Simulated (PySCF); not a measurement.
Record of a relaxation.

Species: Au(SPMe3)Br, C3H9AuBrPS (singlet state).
Bonds: Au1–S2, Au1–Br16, S2–P3, P3–C4, P3–C5, P3–C6. Hydrogens: H7, H8, H9 on C4; H10, H11, H12 on C5; H13, H14, H15 on C6.

Computed by this run: PySCF 2.14.0, PBE0-D3(BJ)/def2-SVP geometry optimisation, gas phase, def2 core potentials past Kr; density fitting, grid level 1; the optimiser is geomeTRIC in internal coordinates, started from a GFN2-xTB structure with every atom displaced at random (about 0.03 Å). 7 of its 15 geometries are shown. The frame can shift and turn from step to step; on so coarse a grid that alone can change the energy by a few meV, and forces under 0.02 eV/Å are noise.

Step 0: E = -97088.8339 eV, largest atomic force 4.339 eV/Å
```
atom  x, y, z in Å  |  force x, y, z in eV/Å
Au1    -0.915   -1.771   -2.015   -0.230  -0.043  -0.573
S2     -1.184   -2.052    0.266   -0.600  -0.864   0.082
P3     -0.237   -0.316    0.279    3.029   0.904   1.129
C4     -0.935    1.173   -0.363   -3.510  -0.872   2.396
C5      0.057    0.053    2.041   -0.801   0.275   1.231
C6      1.505   -0.268   -0.393   -2.004  -1.412  -0.938
H7     -0.525    2.058    0.034    1.040   1.280   0.675
H8     -2.028    1.153   -0.040    1.003   0.118  -0.171
H9     -1.005    1.188   -1.383    0.236  -0.027  -3.264
H10     0.595    1.003    2.234   -0.153  -0.149  -0.364
H11    -0.940    0.126    2.576    0.838  -0.129  -0.484
H12     0.641   -0.742    2.549   -0.249   0.025  -0.389
H13     1.399   -0.213   -1.504    0.390  -0.182   0.572
H14     1.983   -1.182   -0.051    0.289  -0.426  -0.206
H15     2.033    0.559   -0.006    0.671   1.493   0.628
Br16   -0.478   -0.801   -4.160    0.052   0.009  -0.325
```

Step 2: E = -97089.4354 eV, largest atomic force 0.475 eV/Å
```
atom  x, y, z in Å  |  force x, y, z in eV/Å
Au1    -0.925   -1.698   -2.167   -0.107   0.077  -0.191
S2     -1.187   -2.034    0.154    0.014   0.009  -0.166
P3     -0.191   -0.285    0.336    0.248   0.086   0.395
C4     -1.029    1.183   -0.317    0.085   0.017  -0.195
C5      0.063    0.030    2.110   -0.086  -0.016  -0.051
C6      1.490   -0.280   -0.346    0.041   0.108   0.117
H7     -0.534    2.084    0.086   -0.045  -0.067  -0.117
H8     -2.080    1.167   -0.006   -0.077  -0.023   0.057
H9     -0.986    1.166   -1.424    0.015   0.033   0.257
H10     0.615    0.969    2.262    0.016   0.001  -0.001
H11    -0.907    0.091    2.619   -0.086  -0.011   0.022
H12     0.630   -0.809    2.534    0.023  -0.019   0.021
H13     1.455   -0.214   -1.441   -0.013  -0.002  -0.054
H14     1.988   -1.217   -0.059   -0.012   0.032   0.016
H15     2.035    0.584    0.076   -0.018  -0.110  -0.092
Br16   -0.474   -0.771   -4.351    0.001  -0.114  -0.019
```

Step 5: E = -97089.5170 eV, largest atomic force 0.417 eV/Å
```
atom  x, y, z in Å  |  force x, y, z in eV/Å
Au1    -0.816   -1.647   -2.423    0.064   0.121   0.167
S2     -1.154   -1.936   -0.104    0.097   0.065   0.034
P3     -0.156   -0.236    0.367   -0.346  -0.070  -0.222
C4     -1.001    1.243   -0.257    0.200   0.014   0.084
C5     -0.084   -0.060    2.167    0.059  -0.105  -0.037
C6      1.539   -0.200   -0.254    0.104   0.013  -0.032
H7     -0.539    2.155    0.151   -0.014   0.001   0.032
H8     -2.058    1.184    0.038   -0.006   0.021  -0.032
H9     -0.924    1.255   -1.352   -0.081  -0.054  -0.074
H10     0.458    0.859    2.432   -0.023   0.004   0.034
H11    -1.108   -0.027    2.565    0.012   0.008  -0.002
H12     0.434   -0.934    2.588   -0.017   0.019   0.015
H13     1.512   -0.117   -1.351   -0.024  -0.026   0.026
H14     2.027   -1.148    0.009    0.007  -0.004   0.019
H15     2.099    0.645    0.173   -0.018   0.035   0.024
Br16   -0.262   -1.070   -4.682   -0.015  -0.040  -0.037
```

Step 7: E = -97089.5330 eV, largest atomic force 0.107 eV/Å
```
atom  x, y, z in Å  |  force x, y, z in eV/Å
Au1    -0.769   -1.627   -2.428    0.050   0.043   0.000
S2     -1.131   -1.934   -0.126   -0.031  -0.052  -0.013
P3     -0.166   -0.231    0.353    0.079  -0.016   0.005
C4     -0.978    1.254   -0.282   -0.105   0.004   0.021
C5     -0.131   -0.088    2.157   -0.026   0.038   0.046
C6      1.553   -0.174   -0.214   -0.063  -0.040   0.000
H7     -0.513    2.164    0.126    0.038   0.008  -0.008
H8     -2.040    1.215    0.001    0.019   0.009   0.017
H9     -0.914    1.247   -1.379    0.025   0.003  -0.032
H10     0.390    0.830    2.465   -0.001  -0.002  -0.009
H11    -1.165   -0.069    2.531    0.005  -0.008   0.000
H12     0.381   -0.964    2.578    0.003  -0.013  -0.019
H13     1.553   -0.110   -1.312    0.026  -0.003   0.001
H14     2.051   -1.108    0.082    0.009   0.008   0.015
H15     2.075    0.691    0.222    0.005   0.023  -0.003
Br16   -0.228   -1.128   -4.710   -0.030  -0.004  -0.021
```

Step 9: E = -97089.5410 eV, largest atomic force 0.065 eV/Å
```
atom  x, y, z in Å  |  force x, y, z in eV/Å
Au1    -0.717   -1.568   -2.499    0.021  -0.034  -0.050
S2     -1.097   -1.927   -0.210   -0.020  -0.004  -0.013
P3     -0.167   -0.229    0.344    0.019  -0.012   0.056
C4     -0.961    1.270   -0.284    0.029   0.001  -0.058
C5     -0.191   -0.138    2.153   -0.021   0.027  -0.013
C6      1.571   -0.149   -0.152    0.021   0.019   0.011
H7     -0.470    2.168    0.123   -0.011  -0.011  -0.013
H8     -2.023    1.255   -0.002   -0.006   0.000   0.019
H9     -0.890    1.260   -1.383   -0.002   0.021   0.055
H10     0.315    0.772    2.508    0.009  -0.001  -0.003
H11    -1.234   -0.140    2.497   -0.006  -0.006   0.000
H12     0.315   -1.027    2.553    0.008   0.002   0.015
H13     1.627   -0.104   -1.249   -0.009  -0.001  -0.007
H14     2.076   -1.065    0.187   -0.001   0.007   0.013
H15     2.052    0.737    0.291    0.000  -0.021  -0.018
Br16   -0.240   -1.150   -4.812   -0.031   0.015   0.007
```

Step 12: E = -97089.5430 eV, largest atomic force 0.037 eV/Å
```
atom  x, y, z in Å  |  force x, y, z in eV/Å
Au1    -0.765   -1.580   -2.522   -0.007   0.004   0.028
S2     -1.090   -1.922   -0.219    0.016   0.021   0.005
P3     -0.152   -0.231    0.347   -0.005   0.003  -0.020
C4     -0.942    1.278   -0.265    0.002   0.002   0.034
C5     -0.175   -0.135    2.155   -0.001  -0.021   0.003
C6      1.585   -0.156   -0.158   -0.005  -0.010   0.000
H7     -0.435    2.168    0.137    0.004   0.006   0.008
H8     -1.996    1.271    0.044    0.002   0.002  -0.012
H9     -0.895    1.280   -1.363   -0.006  -0.014  -0.034
H10     0.337    0.775    2.502   -0.006   0.006   0.002
H11    -1.220   -0.130    2.497    0.006   0.007   0.000
H12     0.326   -1.023    2.566    0.000   0.005  -0.005
H13     1.630   -0.136   -1.257    0.000  -0.008   0.002
H14     2.094   -1.061    0.200    0.001  -0.004  -0.007
H15     2.068    0.740    0.259   -0.002   0.015   0.001
Br16   -0.406   -1.174   -4.856    0.001  -0.014  -0.004
```

Step 14: E = -97089.5430 eV, largest atomic force 0.024 eV/Å
```
atom  x, y, z in Å  |  force x, y, z in eV/Å
Au1    -0.782   -1.606   -2.502   -0.007   0.013   0.012
S2     -1.091   -1.920   -0.195   -0.004  -0.015   0.003
P3     -0.148   -0.226    0.350    0.013   0.019  -0.008
C4     -0.937    1.279   -0.271   -0.018   0.005   0.012
C5     -0.166   -0.117    2.157    0.006  -0.003   0.011
C6      1.585   -0.157   -0.166   -0.012  -0.009   0.003
H7     -0.428    2.171    0.123    0.006   0.002  -0.005
H8     -1.991    1.277    0.042    0.002  -0.001  -0.006
H9     -0.896    1.272   -1.369    0.004  -0.005  -0.012
H10     0.346    0.794    2.498   -0.002   0.004  -0.002
H11    -1.209   -0.109    2.502    0.002   0.003   0.000
H12     0.336   -1.003    2.573    0.001   0.001  -0.005
H13     1.622   -0.149   -1.265    0.006  -0.003   0.000
H14     2.098   -1.059    0.196    0.001  -0.001  -0.001
H15     2.071    0.744    0.238    0.000   0.006  -0.003
Br16   -0.444   -1.225   -4.844    0.002  -0.016   0.001
```

Q: Summarise the path.

A: The energy falls by 16.35 kcal/mol from step 0 to step 14; nine tenths of that is first reached at step 3. It never rises by more than 0.2 meV. The largest force goes from 4.339 to 0.024 eV/Å. Among the bonds C4–H9 changes most, from 1.023 to 1.099 Å; the atoms move by 0.304 Å rms after alignment.

Q: Follow the three bonds and two angles with the largest change from start to end.

A: 
```json
{"step": "0", "E above end (kcal/mol)": "16.35", "largest force (eV/Å)": "4.339", "C4–H9 (Å)": "1.023", "P3–C6 (Å)": "1.868", "C4–H7 (Å)": "1.053", "S2–Au1–Br16 (°)": "162.5", "Au1–S2–P3 (°)": "81.0"}
{"step": "1", "E above end (kcal/mol)": "4.36", "largest force (eV/Å)": "1.489", "C4–H9 (Å)": "1.100", "P3–C6 (Å)": "1.837", "C4–H7 (Å)": "1.098", "S2–Au1–Br16 (°)": "163.6", "Au1–S2–P3 (°)": "82.6"}
{"step": "2", "E above end (kcal/mol)": "2.48", "largest force (eV/Å)": "0.475", "C4–H9 (Å)": "1.107", "P3–C6 (Å)": "1.814", "C4–H7 (Å)": "1.104", "S2–Au1–Br16 (°)": "164.7", "Au1–S2–P3 (°)": "84.9"}
{"step": "3", "E above end (kcal/mol)": "1.59", "largest force (eV/Å)": "0.463", "C4–H9 (Å)": "1.106", "P3–C6 (Å)": "1.805", "C4–H7 (Å)": "1.104", "S2–Au1–Br16 (°)": "166.6", "Au1–S2–P3 (°)": "88.0"}
{"step": "4", "E above end (kcal/mol)": "0.98", "largest force (eV/Å)": "0.626", "C4–H9 (Å)": "1.101", "P3–C6 (Å)": "1.801", "C4–H7 (Å)": "1.103", "S2–Au1–Br16 (°)": "169.6", "Au1–S2–P3 (°)": "92.1"}
{"step": "5", "E above end (kcal/mol)": "0.60", "largest force (eV/Å)": "0.417", "C4–H9 (Å)": "1.098", "P3–C6 (Å)": "1.806", "C4–H7 (Å)": "1.101", "S2–Au1–Br16 (°)": "171.2", "Au1–S2–P3 (°)": "93.2"}
{"step": "6", "E above end (kcal/mol)": "0.34", "largest force (eV/Å)": "0.126", "C4–H9 (Å)": "1.097", "P3–C6 (Å)": "1.812", "C4–H7 (Å)": "1.099", "S2–Au1–Br16 (°)": "172.6", "Au1–S2–P3 (°)": "92.7"}
{"step": "7", "E above end (kcal/mol)": "0.23", "largest force (eV/Å)": "0.107", "C4–H9 (Å)": "1.099", "P3–C6 (Å)": "1.812", "C4–H7 (Å)": "1.100", "S2–Au1–Br16 (°)": "173.7", "Au1–S2–P3 (°)": "92.8"}
{"step": "8", "E above end (kcal/mol)": "0.09", "largest force (eV/Å)": "0.087", "C4–H9 (Å)": "1.101", "P3–C6 (Å)": "1.810", "C4–H7 (Å)": "1.101", "S2–Au1–Br16 (°)": "176.2", "Au1–S2–P3 (°)": "93.2"}
{"step": "9", "E above end (kcal/mol)": "0.05", "largest force (eV/Å)": "0.065", "C4–H9 (Å)": "1.102", "P3–C6 (Å)": "1.809", "C4–H7 (Å)": "1.101", "S2–Au1–Br16 (°)": "177.4", "Au1–S2–P3 (°)": "93.7"}
{"step": "10", "E above end (kcal/mol)": "0.02", "largest force (eV/Å)": "0.064", "C4–H9 (Å)": "1.101", "P3–C6 (Å)": "1.809", "C4–H7 (Å)": "1.101", "S2–Au1–Br16 (°)": "178.4", "Au1–S2–P3 (°)": "94.3"}
{"step": "11", "E above end (kcal/mol)": "0.00", "largest force (eV/Å)": "0.050", "C4–H9 (Å)": "1.100", "P3–C6 (Å)": "1.809", "C4–H7 (Å)": "1.101", "S2–Au1–Br16 (°)": "178.6", "Au1–S2–P3 (°)": "94.7"}
{"step": "12", "E above end (kcal/mol)": "0.00", "largest force (eV/Å)": "0.037", "C4–H9 (Å)": "1.099", "P3–C6 (Å)": "1.810", "C4–H7 (Å)": "1.100", "S2–Au1–Br16 (°)": "178.5", "Au1–S2–P3 (°)": "95.1"}
{"step": "13", "E above end (kcal/mol)": "0.00", "largest force (eV/Å)": "0.039", "C4–H9 (Å)": "1.099", "P3–C6 (Å)": "1.810", "C4–H7 (Å)": "1.100", "S2–Au1–Br16 (°)": "178.3", "Au1–S2–P3 (°)": "95.3"}
{"step": "14", "E above end (kcal/mol)": "0.00", "largest force (eV/Å)": "0.024", "C4–H9 (Å)": "1.099", "P3–C6 (Å)": "1.810", "C4–H7 (Å)": "1.100", "S2–Au1–Br16 (°)": "178.4", "Au1–S2–P3 (°)": "95.3"}
```

What follows is the cost of the whole optimisation. Time: 7.0 min; peak memory 0.91 GiB. Hardware: one thread of an Arm Neoverse V1, shared host.
